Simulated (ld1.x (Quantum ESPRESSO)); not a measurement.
# LDA (PZ) TM semilocal dataset for Zn (Z = 30), scalar-relativistic all-electron reference.

Zn, norm-conserving Troullier–Martins (semilocal form), made with ld1.x (Quantum ESPRESSO) 7.5 (LDA (PZ), scalar-relativistic). Core [Ar], reference 3d10 4s1.5 4p0.5. Waves: 4p (bound): rc 2.85 bohr; 3d (bound): rc 0.85 bohr; 4s (bound): rc 1.95 bohr. Local part: the s channel. Core correction: none.

All-electron outer shells of the reference configuration (LDA (PZ), scalar-relativistic, ld1.x):

| shell | level (eV) | outermost node (bohr) | outermost maximum (bohr) |
| --- | --- | --- | --- |
| 3s | -129.79 | 0.28 | 0.59 |
| 3p | -84.43 | 0.25 | 0.59 |
| 3d | -11.57 | – | 0.56 |
| 4s | -6.99 | 0.85 | 2.06 |
| 4p | -1.81 | 0.92 | 2.93 |

**Question.** Does the generator finish with these settings?

**Answer.** Yes, a potential is produced and its reference levels are reproduced.

**Question.** Tests: 3d10 4s2 4p0; 3d10 4s1 4p0; 3d10 4s0 4p0; 3d9 4s0 4p0; 3d8 4s0 4p0; 3d10 4s0 4p1; 3d10 4s0 4p2. Which has the largest error in its energy relative to the reference configuration, and how large is it?

**Answer.** 3d8 4s0 4p0, with -307 meV (all-electron minus pseudo) on +129.46 eV.

Cost: the run behind this took 1.8 s (wall time) on one thread (processor not recorded).
